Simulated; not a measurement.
Reactions of H₃NSi (`N[SiH]`).

Gas-phase electronic energies from the program, PBE0-D4/def2-TZVP geometries. CBS: MP2 limit from def2 TZ/QZ plus the TZ coupled-cluster correction, frozen cores. Small cases extrapolate CCSD(T) itself. Functionals use def2-TZVPP. def2 core potentials past Kr. For Br, Cd, Ga, Ge, In outer-core shells are correlated without core-valence functions, which leaves a few kJ/mol of doubt a bond. Scalar relativity is left out up to krypton. Each species was taken in one conformer, which may not be the lowest.

```tsv
reaction	CCSD/CBS(def2) (kJ/mol)	ωB97M-V (kJ/mol)	B2PLYP (kJ/mol)	PBE-D4 (kJ/mol)	CCSD(T)/CBS(def2) (kJ/mol)
`N[SiH]` + CH₃OH → `CO[SiH]` + NH₃	-21	-22	-23	-19	-22
`N[SiH]` + `CO[SiH](Cl)OC` → `CO[Si]N` + `CO[SiH2]Cl`	-25	-28	-30	-31	-26
`N[SiH]` + HCl → `[SiH]Cl` + NH₃	-10	-10	-8	-11	-10
`N[SiH]` + CH₃SH → `CS[SiH]` + NH₃	-9	-8	-9	-24	-14
`N[SiH]` + `CS[Si](F)(Cl)Cl` → `CS[Si]N` + `F[SiH](Cl)Cl`	-44	-42	-48	-45	-44
`N[SiH]` + `C[SiH](F)CN` → `C[SiH]` + `NC[SiH](N)F`	55	59	61	63	57
`N[SiH]` + `C[CH2][GeH3]` → `CC[SiH]` + `[NH2][GeH3]`	119	120	121	120	120
`N[SiH]` + `[F][Cd][Br]` → `F[SiH]` + `[NH2][Cd][Br]`	6	6	3	11	4
`N[SiH]` + `C[O][In]([NH2])[SH]` → `C[Si]N` + `[NH2][In]([OH])[SH]`	-103	-102	-100	-100	-103
`N[SiH]` + `[SiH3][O][Ga]([Cl])[Cl]` → `[SiH]Cl` + `[NH2][Ga]([Cl])[O][SiH3]`	53	59	60	58	53
```

Largest T1 diagnostic: 0.016, for `CS[SiH]`.

Extrapolated directly: `N[SiH]` + HCl → `[SiH]Cl` + NH₃.

Wall-clock times of runs on species here (2 to 13 atoms): PBE-D4/def2-TZVPP single point (28 runs), 0.25 to 23 s each on 2 to 4 threads, plus one NVIDIA H100 GPU for one of the runs; PBE0-D4/def2-TZVP vibrational analysis (26 runs), 1.5 s to 6.7 min each on 2 to 4 threads, plus one NVIDIA H100 GPU for one of the runs. They ran on various AMD EPYC, Arm Neoverse and Intel Xeon processors (where recorded). Some hosts and some GPUs were shared, and the program was a development build.
